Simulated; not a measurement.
Lv, configuration [Rn] 5f14 6d10 7s2 7p4 (a chosen configuration; the ground configuration is not known). All-electron calculation, Dirac Kohn-Sham, HCTH/407, spin-unpolarised, spherical densities, finite nucleus; open shells are shared between the two j in proportion to 2j + 1; Fermi nuclear charge, rms radius 6.12 fm (estimated from 0.836 A^(1/3) + 0.57 fm). Program: a radial shooting solver on a logarithmic mesh with Libxc functionals.

Normalised radial functions P(r) = r R(r) (large component), r in bohr:

```
   r/bohr * 5f7/2, o 6p3/2 (the largest magnitude, 1.38, reaches the edge; | marks zero, & curves that meet)
0.0008282                             &
 0.001141                             &
 0.001583                             &
  0.00218                             &
 0.003003                             &
 0.004168                             *o
  0.00574                             *o
 0.007969                             * o
  0.01097                             *  o
  0.01523                             *   o
  0.02098                             *    o
  0.02889                             *   o
  0.04011                             |*o
  0.05523                          o  |  *
  0.07667                       o     |      *
   0.1056                        o    |           *
   0.1454                             |   o           *
   0.2019                             |        o    *
    0.278                             |o*
   0.3859             *   o           |
   0.5314  *                   o      |
   0.7318     *                       |           o
    1.016                *            |                      o
    1.399                         *   |               o
    1.942                            *|     o
    2.675                             *o
    3.713                             &
    5.113                             &
    7.041                             &
    9.775                             &
```

5f7/2: eigenvalue -121.72 eV, 1 radial node at r = 0.287 bohr, <r> = 0.647 bohr, 90 % of the charge inside 0.966 bohr. 6p3/2: eigenvalue -82.406 eV, 4 radial nodes at r = 0.0464, 0.129, 0.284, 0.602 bohr, <r> = 1.11 bohr, 90 % of the charge inside 1.57 bohr.

Timing: the calculation behind this took 0.22 s of wall time on one thread (processor not recorded).
